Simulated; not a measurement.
Reactions of `N[SiH](Cl)[Si](N)(Cl)Cl`.

Program: an electronic-structure code. Geometries: PBE0-D4/def2-TZVP. ΔE: electronic, gas phase. CBS: MP2 limit from def2 TZ/QZ plus the TZ coupled-cluster correction, frozen cores. This one scheme is used for every species. Functionals use def2-TZVPP. B3LYP here is the variant with VWN-RPA as its local correlation; programs differ in this. For Br outer-core shells are correlated without core-valence functions, which leaves a few kJ/mol of doubt a bond. Scalar relativity is left out up to krypton. One conformer a species, not always the lowest.

```
                                                           reaction  B3LYP-D4 (kcal/mol)  ωB97X-V (kcal/mol)  CCSD(T)/CBS(def2) (kcal/mol)
   `N[SiH](Cl)[Si](N)(Cl)Cl` + H₂S → `N[SiH](S)Cl` + `N[SiH](Cl)Cl`                -13.2               -14.8                         -15.4
  `N[SiH](Cl)[Si](N)(Cl)Cl` + HBr → `N[SiH](Cl)Br` + `N[SiH](Cl)Cl`                -20.4               -22.2                         -23.1
           `N[SiH](Cl)[Si](N)(Cl)Cl` → `N[Si](N)(Cl)Cl` + `[SiH]Cl`                 43.7                46.6                          43.9
  `N[SiH](Cl)[Si](N)(Cl)Cl` + H₂ → `N[Si@@H](Cl)[Si@@H](N)Cl` + HCl                 20.0                19.3                          19.7
             `N[SiH](Cl)[Si](N)(Cl)Cl` → `Cl[Si]Cl` + `N[SiH](N)Cl`                 33.2                37.5                          34.4
             `N[SiH](Cl)[Si](N)(Cl)Cl` → `N[SiH](Cl)Cl` + `N[Si]Cl`                 29.6                32.6                          30.3
   `N[SiH](Cl)[Si](N)(Cl)Cl` + H₂O → `N[SiH](O)[Si](N)(Cl)Cl` + HCl                  2.0                 1.9                           2.7
      `N[SiH](Cl)[Si](N)(Cl)Cl` + H₂ → `N[SiH2][Si](N)(Cl)Cl` + HCl                 23.8                22.9                          23.4
`N[SiH](Cl)[Si](N)(Cl)Cl` + CH₃OH → `CO[SiH](N)Cl` + `N[SiH](Cl)Cl`                -24.8               -26.3                         -26.5
   `N[SiH](Cl)[Si](N)(Cl)Cl` + H–F → `N[SiH](F)[Si](N)(Cl)Cl` + HCl                 -9.2                -9.4                          -8.1
```

Largest T1 diagnostic: 0.013, for `[SiH]Cl`.

Wall times of runs on species here (2 to 13 atoms): PBE0-D4/def2-TZVPP single point (21 runs), 0.05 to 14 s each on 2 to 4 threads, plus one NVIDIA H100 GPU for 5 of the runs; PBE0-D4/def2-TZVP relaxation (21 runs), 0.15 s to 3.5 min each on 2 to 4 threads, plus one NVIDIA H100 GPU for 5 of the runs. They ran on various AMD EPYC, Arm Neoverse and Intel Xeon processors (where recorded). Some hosts and some GPUs were shared with other jobs. The program was a development build.
